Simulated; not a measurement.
Total energies of Ti(C5H4CH2OH)Cl3 (C₆H₇Cl₃OTi) from the program at B97M-V/def2-TZVP, gas phase (1 Eh = 27.2114 eV = 2625.5 kJ/mol). The reference geometry is relaxed at r2SCAN-D4/def2-SVP.

| state | geometry | energy (Eh) |
| --- | --- | --- |
| charge 0 singlet | reference | -2537.96475 |
| charge 1 doublet | reference | -2537.62881 |
| charge -1 doublet | reference | -2538.02135 |
| free Ti atom (triplet) | – | -849.12684 |
| free C atom (triplet) | – | -37.85881 |
| free O atom (triplet) | – | -75.07203 |
| free H atom (doublet) | – | -0.50030 |
| free Cl atom (doublet) | – | -460.02595 |

Work out the vertical ionisation energy to the doublet.

E(charge 1 doublet) − E(charge 0 singlet) = -2537.62881 − (-2537.96475) = 0.33594 Eh = 9.14 eV. For comparison, −ε of the highest occupied level is 6.93 eV at this level, 2.21 eV less.

Work out the vertical electron affinity, to the doublet.

E(charge 0 singlet) − E(charge -1 doublet) = -2537.96475 − (-2538.02135) = 0.05660 Eh = 1.54 eV. The basis lacks diffuse functions, which makes affinities too small.

Give the fundamental gap IE − EA, the Mulliken electronegativity (IE + EA)/2 and the hardness (IE − EA)/2.

From the values in Eh: IE − EA = 0.33594 − 0.05660 = 0.27934 Eh = 7.60 eV; (IE + EA)/2 = 5.34 eV; (IE − EA)/2 = 3.80 eV. The HOMO–LUMO gap of the same run is 3.14 eV, 4.46 eV smaller than the fundamental gap.

What is the binding energy per atom against free atoms?

Atoms: 1 × (-849.12684) + 6 × (-37.85881) + 1 × (-75.07203) + 7 × (-0.50030) + 3 × (-460.02595) = -2534.93168 Eh. Binding: -2534.93168 − (-2537.96475) = 3.03307 Eh = 82.53 eV, or 4.59 eV for each of 18 atoms (no zero-point energy, no counterpoise term).

At B97M-V/def2-TZVP the highest occupied level of the charge -1 doublet lies above zero (up to 0.87 eV). By energy differences its removal costs 1.54 eV (vertical, to the charge 0 singlet, at B97M-V/def2-TZVP); self-interaction error and the lack of diffuse functions both raise the level.

Cost: 3 timed runs behind this (B97M-V/def2-TZVP single point; inputs of 18 atoms) needed 48 s to 3.9 min of wall time each, on 4 threads of Arm Neoverse V2. Launch command: `dft run in.yaml --threads 4 --pin off --events-out ev --progress --plain --max-ram 6963MiB`. The hosts were shared with other jobs. The program was a development build.
